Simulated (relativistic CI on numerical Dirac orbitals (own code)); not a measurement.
**Pa31+: q coefficients and field-shift factors**

Computed by Dirac-Coulomb-Breit CI, separate exchange-only KLI orbitals for each configuration, derivatives by finite differences, unscaled Slater integrals, QED left out (own radial code, finite nucleus).

Configurations in the expansion (outside the closed core [Kr] 4d10): 4f14, 4f13.5s, 4f12.5s2, 4f13.5p, 4f12.5s.5p, 4f12.5p2, 4f13.5d, 4f12.5s.5d. Levels of other configurations are missing.

With x = (α/α₀)² − 1 an excitation energy changes as ω = ω₀ + qx; K = 2q/ω₀ is the relative enhancement. Terms are leading LS components, so labels can repeat. The field-shift factor is F = δν/δ⟨r²⟩ for the transition from the lowest level.

Lowest level 4f14 1S_0.

```tsv
Level	ω₀ (cm⁻¹)	q (cm⁻¹)	F (GHz/fm²)
4f13.5s 3F°_4	1152838	-1.245e+06	3360
4f13.5s 3F°_3	1159915	-1.242e+06	3360
4f13.5s 3F°_2	1238157	-1.166e+06	3370
4f13.5s 1F°_3	1243966	-1.164e+06	3370
4f13.5p 3D_3	1698083	-1.118e+06	433
4f13.5p 3G_4	1702214	-1.118e+06	433
4f13.5p 3G_3	1783374	-1.041e+06	442
4f13.5p 3F_2	1793782	-1.036e+06	441
4f13.5p 3G_5	2254895	-340400	95.2
4f13.5p 1D_2	2259037	-338300	95.5
4f13.5p 1F_3	2269340	-340600	95.9
4f13.5p 3F_4	2279946	-339300	95.6
4f13.5p 3D_1	2329709	-261700	104
```

At this charge energies of transitions that change n are usually good to better than 1 %, and those within a shell (Δn = 0) to a few per cent.

(1) Which transition from the lowest level has the largest |K|?

Answers

(1) 4f13.5s 3F°_4 at 1152838 cm⁻¹, K = -2.16.
